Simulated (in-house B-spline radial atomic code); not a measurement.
**Removing one electron from Am85+**

Closed shell [He] 2s2 2p6. Computed with a B-spline radial code for spherical atoms: Koopmans values of Dirac-Hartree-Fock plus a diagonal self-energy, in second order or with its direct term screened (direct RPA, with the hole-particle interaction, or full time-dependent Hartree-Fock), linearised in energy; no-pair Dirac-Coulomb Hamiltonian, finite nucleus. Shifts add to the Koopmans value (the ΔSCF shift is orbital relaxation alone); the final value takes TDHF screening with Breit and QED.

Command:
```bash
python run_mb.py task.json out
```
Settings (nuclear radius in fm, box in bohr, cutoff in hartree):
```
basis_form          2
Z                   95
core_configuration  [He] 2s2 2p6
rms_radius          5.9048
mass_number         243
speed_of_light      137.036
box_radius          1.763
lmax                7
intervals           54
virtual_cutoff      36100.0
```

Run time, properties included: 2.8 s on 1 thread of Arm Neoverse V2, on a shared host.

Energies in eV:

```csv
subshell,Koopmans,ΔSCF shift,second order,direct RPA,hole-particle,TDHF,Breit + QED,final
2p3/2,27168.38,-3.138,?,?,?,?,?,?
2p1/2,31815.22,-5.764,-3.608,-3.286,-3.450,-3.480,-111.992,31699.75
2s1/2,32535.66,-3.312,-4.161,-3.861,-4.041,-4.065,-112.910,32418.68
```

What does the self-energy do to 2p3/2?

It shifts the removal energy by -1.404 eV in second order, -1.257 with direct RPA, -1.338 with the hole-particle term and -1.351 with TDHF screening (quasi-particle weight 1.000); Breit and QED add -58.828 eV. The final value is 27108.20 eV, against 27110 ± 220 eV (NIST, tabulated theory).
